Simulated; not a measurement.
HfCp(SMe)3 (C8H14HfS3). Total charge 0; triplet. Geometry r2SCAN-D4/def2-SVP, that of the neutral singlet; atoms count from 1.

```xyz
26

Hf   -0.240   -0.590    0.185
C    -0.098    1.936    0.026
C    -0.065    1.434   -1.303
C     1.150    0.709   -1.468
C     1.861    0.756   -0.241
C     1.088    1.510    0.684
H    -0.901    2.528    0.466
H    -0.826    1.590   -2.067
H     1.466    0.200   -2.381
H     2.829    0.297   -0.039
H     1.362    1.721    1.719
S    -1.761   -1.674   -1.392
C    -2.927   -0.414   -2.036
H    -3.870   -0.928   -2.273
H    -2.533    0.037   -2.959
H    -3.135    0.370   -1.295
S    -1.703   -0.329    2.126
C    -1.007    0.847    3.344
H    -0.013    0.524    3.683
H    -1.683    0.866    4.210
H    -0.945    1.862    2.925
S     1.197   -2.468    0.804
C     2.487   -2.652   -0.486
H     2.683   -3.727   -0.609
H     3.416   -2.158   -0.165
H     2.168   -2.247   -1.458
```

In the def2 sets Hf takes a core potential; there is no spin–orbit coupling. Single mean-field runs in def2-TZVP are fitted with def2-universal-jkfit. At PBE0-D4/def2-TZVP a singlet of charge 0 lies 3.60 eV below the triplet at the same geometry.

Estimate the Mulliken populations from the PBE0/def2-TZVP orbitals of the program.


```json
{"atom": "Hf1", "charge (e)": "0.61", "spin (α − β)": "0.76", "d electrons": "2.32"}
{"atom": "C2", "charge (e)": "-0.15", "spin (α − β)": "0.00", "d electrons": "–"}
{"atom": "C3", "charge (e)": "-0.17", "spin (α − β)": "0.07", "d electrons": "–"}
{"atom": "C4", "charge (e)": "-0.18", "spin (α − β)": "0.08", "d electrons": "–"}
{"atom": "C5", "charge (e)": "-0.16", "spin (α − β)": "0.03", "d electrons": "–"}
{"atom": "C6", "charge (e)": "-0.14", "spin (α − β)": "0.01", "d electrons": "–"}
{"atom": "H7", "charge (e)": "0.15", "spin (α − β)": "0.00", "d electrons": "–"}
{"atom": "H8", "charge (e)": "0.14", "spin (α − β)": "0.00", "d electrons": "–"}
{"atom": "H9", "charge (e)": "0.14", "spin (α − β)": "-0.01", "d electrons": "–"}
{"atom": "H10", "charge (e)": "0.14", "spin (α − β)": "0.00", "d electrons": "–"}
{"atom": "H11", "charge (e)": "0.14", "spin (α − β)": "0.00", "d electrons": "–"}
{"atom": "S12", "charge (e)": "-0.19", "spin (α − β)": "0.49", "d electrons": "–"}
{"atom": "C13", "charge (e)": "-0.37", "spin (α − β)": "0.02", "d electrons": "–"}
{"atom": "H14", "charge (e)": "0.15", "spin (α − β)": "0.01", "d electrons": "–"}
{"atom": "H15", "charge (e)": "0.15", "spin (α − β)": "0.02", "d electrons": "–"}
{"atom": "H16", "charge (e)": "0.15", "spin (α − β)": "0.01", "d electrons": "–"}
{"atom": "S17", "charge (e)": "-0.35", "spin (α − β)": "0.02", "d electrons": "–"}
{"atom": "C18", "charge (e)": "-0.37", "spin (α − β)": "0.01", "d electrons": "–"}
{"atom": "H19", "charge (e)": "0.14", "spin (α − β)": "0.00", "d electrons": "–"}
{"atom": "H20", "charge (e)": "0.16", "spin (α − β)": "0.00", "d electrons": "–"}
{"atom": "H21", "charge (e)": "0.13", "spin (α − β)": "0.00", "d electrons": "–"}
{"atom": "S22", "charge (e)": "-0.20", "spin (α − β)": "0.45", "d electrons": "–"}
{"atom": "C23", "charge (e)": "-0.35", "spin (α − β)": "-0.02", "d electrons": "–"}
{"atom": "H24", "charge (e)": "0.16", "spin (α − β)": "0.01", "d electrons": "–"}
{"atom": "H25", "charge (e)": "0.15", "spin (α − β)": "0.02", "d electrons": "–"}
{"atom": "H26", "charge (e)": "0.14", "spin (α − β)": "0.01", "d electrons": "–"}
```
Mulliken values depend strongly on the basis.

Where does the spin sit?

Summed by element: Hf 0.76, C 0.19, H 0.07, S 0.97, of 2 unpaired in all. Largest on single atoms: Hf1 0.76, S12 0.49, S22 0.45.

And the Mayer bond orders between heavy atoms (over 0.3)?

Hf1–C2 0.31 (2.53 Å); Hf1–C3 0.35 (2.52 Å); Hf1–C4 0.34 (2.52 Å); Hf1–C5 0.32 (2.53 Å); Hf1–S12 0.97 (2.44 Å); Hf1–S17 1.12 (2.44 Å); Hf1–S22 0.84 (2.44 Å); C2–C3 1.25 (1.42 Å); C2–C6 1.27 (1.42 Å); C3–C4 1.23 (1.42 Å); C4–C5 1.20 (1.42 Å); C5–C6 1.27 (1.42 Å); S12–C13 0.96 (1.83 Å); S17–C18 1.00 (1.83 Å); S22–C23 0.99 (1.83 Å).
